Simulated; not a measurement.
The numbers below are computed, except where a source is named.
Species: Ir. Configuration: [Xe] 4f14 5d7 6s2 (the NIST ground configuration).

Level of theory: scalar-relativistic Kohn-Sham, BLYP, spin-polarised, spherical densities, point nucleus; open shells are filled with parallel spins first (spin-orbit coupling, left out, can overturn this in heavy ions) (a radial shooting solver on a logarithmic mesh with Libxc functionals).

Energy parts (eV):
total: -485140.59
kinetic: 539531.11
electron-nucleus: -1203969.96
Hartree: 188742.27
exchange-correlation: -9444.00

Orbitals (lengths in bohr, moments of r in powers of bohr; r(90%) holds 90 % of the orbital's charge):
| orbital | occ. | eigenvalue (eV) | <r^2> | <r^4> | <r> | r(90%) |
|---|---|---|---|---|---|---|
| 1s up | 1 | -76146.07 | 0.0004192 | 4.804e-07 | 0.01743 | 0.0318 |
| 1s down | 1 | -76146.07 | 0.0004192 | 4.804e-07 | 0.01743 | 0.0318 |
| 2s up | 1 | -13320.35 | 0.006414 | 0.00007116 | 0.07360 | 0.114 |
| 2s down | 1 | -13320.17 | 0.006414 | 0.00007116 | 0.07360 | 0.114 |
| 2p up | 3 | -11570.86 | 0.005363 | 0.00005700 | 0.06623 | 0.108 |
| 2p down | 3 | -11570.71 | 0.005363 | 0.00005700 | 0.06623 | 0.108 |
| 3s up | 1 | -3115.114 | 0.04147 | 0.002590 | 0.1904 | 0.279 |
| 3s down | 1 | -3115.049 | 0.04147 | 0.002590 | 0.1904 | 0.279 |
| 3p up | 3 | -2603.705 | 0.04244 | 0.002822 | 0.1913 | 0.286 |
| 3p down | 3 | -2603.632 | 0.04244 | 0.002822 | 0.1913 | 0.286 |
| 3d up | 5 | -2041.184 | 0.03516 | 0.002173 | 0.1733 | 0.269 |
| 3d down | 5 | -2041.056 | 0.03516 | 0.002173 | 0.1733 | 0.269 |
| 4s up | 1 | -664.1708 | 0.2022 | 0.05916 | 0.4233 | 0.607 |
| 4s down | 1 | -663.9911 | 0.2022 | 0.05916 | 0.4233 | 0.607 |
| 4p up | 3 | -496.4723 | 0.2308 | 0.07908 | 0.4506 | 0.654 |
| 4p down | 3 | -496.3039 | 0.2308 | 0.07903 | 0.4506 | 0.654 |
| 4d up | 5 | -290.6914 | 0.2649 | 0.1122 | 0.4785 | 0.715 |
| 4d down | 5 | -290.4962 | 0.2647 | 0.1119 | 0.4784 | 0.715 |
| 4f up | 7 | -62.0165 | 0.3525 | 0.2681 | 0.5361 | 0.871 |
| 4f down | 7 | -61.7101 | 0.3498 | 0.2624 | 0.5345 | 0.867 |
| 5s up | 1 | -98.4005 | 1.075 | 1.690 | 0.9788 | 1.40 |
| 5s down | 1 | -97.0864 | 1.068 | 1.668 | 0.9755 | 1.40 |
| 5p up | 3 | -55.2175 | 1.459 | 3.250 | 1.135 | 1.65 |
| 5p down | 3 | -53.5894 | 1.451 | 3.228 | 1.132 | 1.65 |
| 5d up | 5 | -7.7119 | 3.489 | 24.50 | 1.705 | 2.68 |
| 5d down | 2 | -6.0449 | 3.764 | 30.49 | 1.757 | 2.81 |
| 6s up | 1 | -6.5927 | 9.413 | 146.4 | 2.864 | 4.28 |
| 6s down | 1 | -5.8277 | 10.22 | 175.2 | 2.979 | 4.49 |

The highest occupied level is 6s down at -5.828 eV. The density falls to 0.001 e/bohr^3 at r = 4.54 bohr. For comparison, the ionisation energy in NIST's Atomic Spectra Database is 8.967 eV (measured). In exact Kohn-Sham theory the highest level is minus the ionisation energy, but local and semilocal functionals leave it too shallow, through self-interaction and a potential that decays too fast; potentials with the right tail come closer. Summed over all electrons, <r^2> = 65.56 bohr^2, which gives a Langevin (diamagnetic) susceptibility term of -51.9 x 10^-6 cm^3/mol. Spin moment in Bohr magnetons: 3.

Time and hardware: the run behind this needed 0.48 s on one thread (processor not recorded).
